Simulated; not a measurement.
Reactions of `CC1SB1F`.

Isolated molecules relaxed with PBE0-D4/def2-TZVP; ΔE leaves out vibrations. CBS: MP2 limit from def2 TZ/QZ plus the TZ coupled-cluster correction, frozen cores. This one scheme is used for every species, atoms too. Functionals use def2-TZVPP. Open shells (•) are unrestricted, without spin–orbit coupling. Spin–orbit coupling would lower the free atoms: a little for B, C, F, S. Each species was taken in one conformer, which may not be the lowest.

```csv
reaction,ωB97M-V (kJ/mol),PBE0-D4 (kJ/mol),CCSD(T)/CBS(def2) (kJ/mol)
`CC1SB1F` → B• + 2 C• + F• + 4 H• + S•,3688,3712,3655
`CC1SB1F` + SiH₄ → `FB1SC1[SiH3]` + CH₄,-47,-46,-48
`CC1SB1F` → `FB1CS1` + `[CH2]` (triplet),444,441,443
`CC1SB1F` → `C=C(F)BS`,143,152,146
`CC1SB1F` + `OC([SiH3])S` → `CSC(O)[SiH3]` + `FB1CS1`,5,5,6
`CC1SB1F` + `[NH2][Al]([F])[Cl]` → `C[NH][Al]([F])[Cl]` + `FB1CS1`,49,49,52
`CC1SB1F` + H₂ → `FB1CS1` + CH₄,-63,-61,-60
```

Largest T1 diagnostic: 0.014, for `FB1CS1`.

Wall-clock times of runs on species here: PBE0-D4/def2-TZVP vibrational analysis (10 runs), 0.15 s to 3.2 min each. They ran on 2 to 4 threads of various AMD EPYC and Arm Neoverse processors (where recorded). Some shared hosts; development build.
